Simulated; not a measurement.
Trend from Ac4+ to Lr4+: ionisation energy by Delta-SCF between NIST ground configurations, and size. Method: scalar-relativistic Kohn-Sham, BLYP, spin-polarised, spherical densities, point nucleus; open shells are filled with parallel spins first (spin-orbit coupling, left out, can overturn this in heavy ions); computed with a radial shooting solver on a logarithmic mesh with Libxc functionals.

| species | configuration | configuration of the ion | IE (eV) | NIST (eV) | kind | outermost | <r> outermost (bohr) | r at 0.001 e/bohr^3 (bohr) |
|---|---|---|---|---|---|---|---|---|
| Ac4+ | [Hg] 6p5 | [Hg] 6p4 | 57.449 | 55 | theory | 6p | 1.88 | 3.54 |
| Th4+ | [Rn] | [Hg] 6p5 | 60.582 | 58 | theory | 6p | 1.81 | 3.51 |
| Pa4+ | [Rn] 5f1 | [Rn] | 45.356 | 44.3 | theory | 6p | 1.77 | 3.48 |
| U4+ | [Rn] 5f2 | [Rn] 5f1 | 47.611 | 46 | theory | 6p | 1.74 | 3.44 |
| Np4+ | [Rn] 5f3 | [Rn] 5f2 | 49.748 | 48 | theory | 6p | 1.70 | 3.40 |
| Pu4+ | [Rn] 5f4 | [Rn] 5f3 | 51.785 | 49 | theory | 6p | 1.67 | 3.37 |
| Am4+ | [Rn] 5f5 | [Rn] 5f4 | 53.736 | 50 | theory | 6p | 1.65 | 3.33 |
| Cm4+ | [Rn] 5f6 | [Rn] 5f5 | 55.610 | 51 | theory | 6p | 1.62 | 3.30 |
| Bk4+ | [Rn] 5f7 | [Rn] 5f6 | 57.417 | 56 | theory | 6p | 1.60 | 3.26 |
| Cf4+ | [Rn] 5f8 | [Rn] 5f7 | 54.839 | 52 | theory | 6p | 1.57 | 3.23 |
| Es4+ | [Rn] 5f9 | [Rn] 5f8 | 56.742 | 54 | theory | 6p | 1.54 | 3.20 |
| Fm4+ | [Rn] 5f10 | [Rn] 5f9 | 58.578 | 55 | theory | 6p | 1.52 | 3.17 |
| Md4+ | [Rn] 5f11 | [Rn] 5f10 | 60.351 | 54 | theory | 6p | 1.49 | 3.14 |
| No4+ | [Rn] 5f12 | [Rn] 5f11 | 62.067 | 60 | theory | 6p | 1.47 | 3.11 |
| Lr4+ | [Rn] 5f13 | [Rn] 5f12 | 63.728 | 56 | theory | 6p | 1.45 | 3.08 |

Reference values: NIST Atomic Spectra Database (exp. = measured, semi-emp. = semi-empirical, theory = theoretical value adopted there). Open shells are spherical and high-spin; term and fine-structure splittings are not resolved. Spin-orbit splitting is averaged out at the scalar-relativistic level.

Run times: 30 timed runs behind this took 0.42 to 0.52 s of wall time each (median 0.48 s), on one thread (processor not recorded).
